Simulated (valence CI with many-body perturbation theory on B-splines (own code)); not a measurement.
## Questions on Mt⁷⁷⁺

Computed by valence CI with perturbative core correlation (CI+MBPT): four valence electrons over a frozen Dirac-Fock core [Ar] 3d10, radial functions for each j: 9 s, 9 p, 8 d, 6 f, 3 g, 1 h, with the one-electron correlation potential Σ1 (screened to all orders), the two-electron term Σ2, the three-electron term Σ3, Breit, model QED; selected single and double excitations, second order for the rest, scaled by the run's own slope (own B-spline code, finite nucleus).

The last digits are not significant, and no measured levels were compared; by estimate large intervals hold to a few tenths of a per cent, small ones and those within an open d or f shell to about a per cent.

Levels are named by their leading jj configuration (3d3/2^4 stands for four electrons in 3d with j = 3/2), which in mixed levels can hold well under half, so a name can repeat and another be missing.

Rates and lifetimes use the calculated energies. Strong lines usually hold to 10 to 20 %, long lifetimes can be off by a factor of two.

(1) What is the ground level?

(2) What are the static dipole polarisabilities of the lowest levels?

(3) What is the ionisation energy?

(4) How well does LS coupling describe the low levels?

(5) Name the longest-lived excited levels whose lifetime is computed, and their main decay.

(6) Where does the other parity begin?

## Answers

(1) (4s^2 4p1/2^2) J=0, composition 67 % 4s2.4p2 3P + 33 % 4s2.4p2 1S.

(2) (4s^2 4p1/2^2) J=0 0.00239 bohr³, of which the core gives 0.000308.

(3) 7037.6 eV; NIST lists 7030 ± 120 eV (theoretical).

(4) Among the lowest 20 levels the leading LS term, summed over configurations, holds 54 % on average. For single configurations the figures are 53 % in LS and 99 % in jj coupling. Terms mix most in the J = 2 level at 107.88 Ry, where the leading one holds 26 %.

(5) (4s^2 4p1/2 4p3/2) J=2 at 59.65 Ry lives 1.48 ns, mostly by E2 to (4s^2 4p1/2^2) J=0; (4s^2 4p1/2 4p3/2) J=1 at 59.16 Ry lives 353 ps, mostly by M1 to (4s^2 4p1/2^2) J=0.

(6) At (4s 4p1/2^2 4p3/2) J=2, 73.99 Ry.

Time and hardware: the calculation behind this took 49 s of wall time on one thread of Arm Neoverse V1. The host was shared with other jobs.
